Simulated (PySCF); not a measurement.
Two-dimensional NMR puzzle

Compound of formula C₅H₉N₃Si. Correlations simulated from computed shifts and the bond graph:

HSQC (one-bond C–H):
```csv
δH,δC
9.53,155.0
8.03,136.9
7.43,128.0
2.66,32.0
```

COSY cross peaks (H two or three bonds apart, from the bond graph; peaks can be absent where the dihedral angle is near 90°):
```csv
δH,δH
9.53,7.43
8.03,7.43
```

HMBC (two and three bonds, from the bond graph):
```csv
δH,δC
9.53,"136.9, 128.0"
8.03,"169.6, 155.0, 128.0"
7.43,"169.6, 155.0, 136.9"
5.50,"169.6, 136.9, 32.0"
```

Carbons without hydrogens: δ 169.6.

[PySCF 2.14.0 with density-fitted response routines: GFN2-xTB structure; PBE0/pcSseg-1 with gauge-including orbitals; in vacuum; fast rotation and ring inversion assumed for equivalent nuclei; non-relativistic; a single conformation]

Shifts are taken against calculated references (same method and geometry level): ¹H (σ = 31.72 ppm) and ¹³C (σ = 186.93 ppm) against TMS.

Exchangeable hydrogens are left out of these lists.

**Question.** Work out the connectivity.

**Answer.** SMILES n1c([SiH2]NC)cccn1.

Atom-mapped SMILES (the numbers label the heavy atoms): `[CH3:1][NH:2][SiH2:3][c:4]1[cH:5][cH:6][cH:7][n:8][n:9]1`. Each H is labelled by its parent atom.

- δC 169.6 is C4, a substituted aromatic carbon next to a ring nitrogen.
- δC 155.0 is C7, an aromatic CH next to a ring nitrogen (δH 9.53).
- δC 136.9 is C5, an aromatic CH (δH 8.03).
- δC 128.0 is C6, an aromatic CH (δH 7.43).
- δC 32.0 is C1, a methyl carbon bonded to N (δH 2.66).
- HMBC from δH 8.03 reaches the proton-free carbon C4.
- HMBC from δH 7.43 reaches the proton-free carbon C4.
- HMBC from δH 5.50 reaches the proton-free carbon C4.
- COSY links 9.53–7.43, 8.03–7.43.

The shifts were computed for this structure.

OH and NH positions are those of a molecule without intermolecular hydrogen bonds; in solution they move with solvent, concentration and temperature, and exchange usually removes their couplings. Shifts are as computed. Against solution values, carbons near 30 ppm lie about +3 ppm off and those near 130 ppm about +5 ppm. Of 1309 compounds with measured shifts, 239 miss one by over three times the rms of a fit or turn the order of signals round; such compounds aren't used in these exercises.

The PBE0/pcSseg-1 NMR shielding run behind this (18 atoms in its input) took 71 s (wall time) on one thread of Arm Neoverse N1, with a peak memory of 0.92 GiB. The host was shared, so the time is rough.
